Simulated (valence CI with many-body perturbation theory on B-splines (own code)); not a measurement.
**Cn107+ in brief**

Computed by valence CI with perturbative core correlation (CI+MBPT): three valence electrons over a frozen Dirac-Fock core [He], a basis of 11 s, 11 p, 9 d, 7 f, 5 g, 2 h, 1 i functions for each j, with the one-electron correlation potential Σ1, the two-electron term Σ2, the three-electron term Σ3, Breit, model QED; selected CI, second order for the rest (own B-spline code, finite nucleus).

No measured spectrum was set against this ion. As an estimate, large intervals hold to a few tenths of a per cent, small ones and those within an open d or f shell to about a per cent. The start configuration was taken from a lighter ion of the sequence.

Levels are named by their leading jj configuration (3d3/2^4 stands for four electrons in 3d with j = 3/2), which in mixed levels can hold well under half, so a name can repeat and another be missing.

Rates and lifetimes use the calculated energies. Strong lines usually hold to 10 to 20 %, long lifetimes can be off by a factor of two.

Question: What is the ground level?

Answer: (2s^2 2p1/2) J=1/2, composition 100 % 2s2.2p 2P°, g = 0.523.

Question: Name the longest-lived excited levels whose lifetime is computed, and their main decay.

Answer: (2s 2p1/2^2) J=1/2 at 504 eV lives 21.7 ps, mostly by E1 to (2s^2 2p1/2) J=1/2; (2s 2p1/2 2p3/2) J=5/2 at 11792 eV lives 2.91 ps, mostly by E2 to (2s 2p1/2^2) J=1/2.

Question: What is the ionisation energy?

Answer: 53328 eV.

Question: What are the static dipole polarisabilities of the lowest levels?

Answer: (2s^2 2p1/2) J=1/2 1.61e-05 bohr³, of which the core gives 2.24e-08.

Question: Where does the other parity begin?

Answer: At (2s 2p1/2^2) J=1/2, 504 eV.

Question: Among levels below 44750 eV, which E1 lines absorb most strongly from the ground level?

Answer: to (2s 2p1/2 2p3/2) J=3/2 at 0.1038 nm, f = 0.399; to (2s^2 3d3/2) J=3/2 at 0.03578 nm, f = 0.380; to (2s 2p1/2 2p3/2) J=1/2 at 0.1037 nm, f = 0.205.

Question: How well does LS coupling describe the low levels?

Answer: Among the lowest 20 levels the leading LS term, summed over configurations, holds 77 % on average. For single configurations the figures are 76 % in LS and 99 % in jj coupling. Terms mix most in the J = 1/2 level at 504 eV, where the leading one holds 46 %.

The run behind this needed 3.2 min on one thread of Intel Xeon Platinum 8259CL (Skylake/Cascade Lake). The host was shared, so the time is rough.
